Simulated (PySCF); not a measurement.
Gas-phase reaction: 5 CH3CF3 + C2HF ⇌ 4 CH2FCF3 + C4H8 (1-butene)

Energies from PySCF (xtb for GFN2), thermal terms from the rigid-rotor harmonic-oscillator model, ideal gas at 1 bar. S°(298 K) at PBE0/def2-TZVP differs from the NASA 1993 table for C4H8 (1-butene) (-15 J/mol/K); whether the harmonic model or the table's entry is off was not settled. † marks an energy on the PBE0/def2-TZVP geometry and frequencies; other levels use their own. MP2 and CCSD(T) freeze the core. 6-31G* has spherical d functions here. All species are closed-shell singlets. MP2 isn't extrapolated to the basis-set limit; its ΔH°(298 K) is 57.0 kJ in def2-SVP and 34.7 kJ in def2-TZVPP. CCSD(T) isn't extrapolated to the basis-set limit. The harmonic model lacks anharmonicity and excited electronic states, which grow with temperature; levels with a mode under 35 cm⁻¹ are left out. Internal rotation in CH3CF3, CH2FCF3, C4H8 (1-butene) is treated as a harmonic vibration of one conformer, which makes the entropy rough.

| level | ΔE electronic, kJ | ΔH°(298 K), kJ | ΔS°(298 K), J/K | ΔG°(2500 K), kJ |
|---|---|---|---|---|
| CCSD(T)/def2-SVP† | 23 | 40 | -103 | 308 |
| GFN2-xTB | 62 | 73 | -104 | 338 |
| HF/6-31G* | 21 | 42 | -101 | 304 |
| M06-2X/def2-TZVP† | 11 | 28 | -103 | 297 |
| MP2/def2-TZVPP† | 17 | 35 | -103 | 303 |
| PBE/def2-SVP | 21 | 37 | -100 | 295 |
| PBE0/def2-QZVP† | 1 | 19 | -103 | 287 |
| ωB97M-V/def2-TZVP† | 9 | 26 | -103 | 294 |
| ωB97X-V/def2-TZVP† | -4 | 13 | -103 | 282 |
ΔH° is lowest at ωB97X-V/def2-TZVP† and highest at GFN2-xTB. No reference value is set beside these.
